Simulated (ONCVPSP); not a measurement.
## Logarithmic derivatives: silicon, ONCV

Si, optimised norm-conserving Vanderbilt (ONCV), made with ONCVPSP 4.0.1 (PBE, scalar-relativistic). Core [Ne], reference 3s2 3p2. Waves: 3s: rc 1.50 bohr, ncon 4, nbas 7, qcut 4.8 1/bohr, 2 projectors, debl 2 Ha; 3p: rc 1.90 bohr, ncon 4, nbas 8, qcut 4.3 1/bohr, 1 projector; d scattering state at 0.06 Ha: rc 1.95 bohr, ncon 5, nbas 9, qcut 5.6 1/bohr, 2 projectors, debl 0.6 Ha. Local part: polynomial inside 1.40 bohr (lpopt 3, dvloc0 -1 Ha). Core correction: Teter function, fcfact 1.75, rcfact 1.45.

The phase is arctan(r·R′/R) of the radial function R(r), unwrapped; energies in Ha, scanned from -2 to 5 Ha. A pole is an energy at which the radial function vanishes at the test radius. The pseudo phase is shifted by a multiple of π to meet the all-electron one at the reference energy, and phase errors are pseudo minus all-electron; the curves can meet again beyond the range given. Levels narrower than the energy grid can be missing from the lists of poles.

Question: For each channel, where are the poles, and over which energies does the pseudopotential scatter like the atom?

Answer:

| channel | radius (bohr) | reference energy (Ha) | poles, all-electron | poles, pseudo | unbroken range about the reference energy with phases within 0.05 rad | phase error 1 Ha above the reference energy (rad) |
| --- | --- | --- | --- | --- | --- | --- |
| s | 1.52 | -0.40 | 3.47 | 3.48 | the whole range | +0.000 |
| p | 1.93 | -0.15 | 1.69 | 1.48 | below 1.7 | -0.015 |
| d | 1.98 | 0.06 | 1.85 | 1.85 | the whole range | -0.000 |

Note: ghosts flagged at negative energy: s at -100.6 eV; no localised positive-energy state flagged. A true bound ghost makes a file unfit for plane-wave use.

Phases in the s channel:

```
E (Ha)  all-electron  pseudo
 -1.98         0.922   0.927
 -1.62         0.776   0.779
 -1.26         0.553   0.555
 -0.90         0.216   0.217
 -0.54        -0.218  -0.218
 -0.18        -0.624  -0.624
  0.18        -0.913  -0.913
  0.54        -1.101  -1.101
  0.90        -1.227  -1.227
  1.26        -1.315  -1.315
  1.62        -1.381  -1.381
  1.98        -1.432  -1.432
  2.34        -1.473  -1.473
  2.70        -1.508  -1.508
  3.06        -1.539  -1.539
  3.42        -1.567  -1.566
  3.78        -1.593  -1.592
  4.14        -1.619  -1.617
  4.50        -1.645  -1.642
  4.86        -1.672  -1.668
```

The ONCVPSP run behind this took 2.4 s (wall time) on one thread (processor not recorded).
